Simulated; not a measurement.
Level of theory: the program with PBE-D3(BJ)/def2-SVP. All species are isolated molecules in the gas phase.

Reference species: B23N23H52 rod of 10 cages (neutral, multiplicity 1), an H-ended zinc-blende BN [110] rod of face-fused cages. It is strongly polar (dipole 57 D), and at this level its HOMO and LUMO are practically degenerate. Both neutral rods were run as closed-shell singlets; with a vanishing gap, that need not be the lowest state of the reference.

```
Quantity                                  Result
--------------------------------------  --------
HOMO                                    -3.21 eV
vertical ionisation energy (Delta-SCF)   5.06 eV
HOMO–LUMO gap                            0.00 eV
```

After one change: the HOMO falls by 0.32 eV; the vertical ionisation energy (Delta-SCF) goes up by 0.84 eV; the HOMO–LUMO gap increases by 0.89 eV.

**Question.** What was changed between the two runs? The new species is one of these.
A) B11N11H28 rod of 4 cages
B) B7N7H20 rod of 2 cages
C) B19N19H44 rod of 8 cages
D) B15N15H36 rod of 6 cages

**Answer.** D, B15N15H36 rod of 6 cages
